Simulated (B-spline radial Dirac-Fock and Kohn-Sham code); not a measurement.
Scattering functions of Ac⁷⁸⁺

System: the Ac⁷⁸⁺ ion, [Ne] 3s1.

Calculated with a radial finite-basis atomic code, using Dirac-Fock orbitals of the configuration average with a finite nucleus. f₀ is the Fourier transform of the spherical electron density, S the Waller-Hartree incoherent function, and s = sin θ/λ.

| s (Å⁻¹) | f₀ | S |
| --- | --- | --- |
| 0 | 11.000 | 0.000 |
| 0.05 | 10.999 | 0.001 |
| 0.1 | 10.996 | 0.006 |
| 0.15 | 10.991 | 0.013 |
| 0.2 | 10.984 | 0.024 |
| 0.25 | 10.975 | 0.037 |
| 0.3 | 10.965 | 0.053 |
| 0.35 | 10.952 | 0.072 |
| 0.4 | 10.937 | 0.094 |
| 0.45 | 10.921 | 0.119 |
| 0.5 | 10.902 | 0.146 |
| 0.6 | 10.860 | 0.208 |
| 0.7 | 10.810 | 0.280 |
| 0.8 | 10.753 | 0.360 |
| 0.9 | 10.690 | 0.448 |
| 1 | 10.620 | 0.544 |
| 1.1 | 10.545 | 0.646 |
| 1.2 | 10.463 | 0.753 |
| 1.4 | 10.284 | 0.979 |
| 1.6 | 10.086 | 1.218 |
| 1.8 | 9.872 | 1.463 |
| 2 | 9.646 | 1.710 |
| 2.5 | 9.042 | 2.320 |
| 3 | 8.414 | 2.911 |
| 3.5 | 7.789 | 3.484 |
| 4 | 7.184 | 4.045 |
| 5 | 6.063 | 5.115 |
| 6 | 5.071 | 6.069 |

f₀ starts at the number of electrons, 11, and has fallen to half at s ≈ 5.57 Å⁻¹. The sum of ⟨r²⟩ over the electrons is 0.05367 bohr².
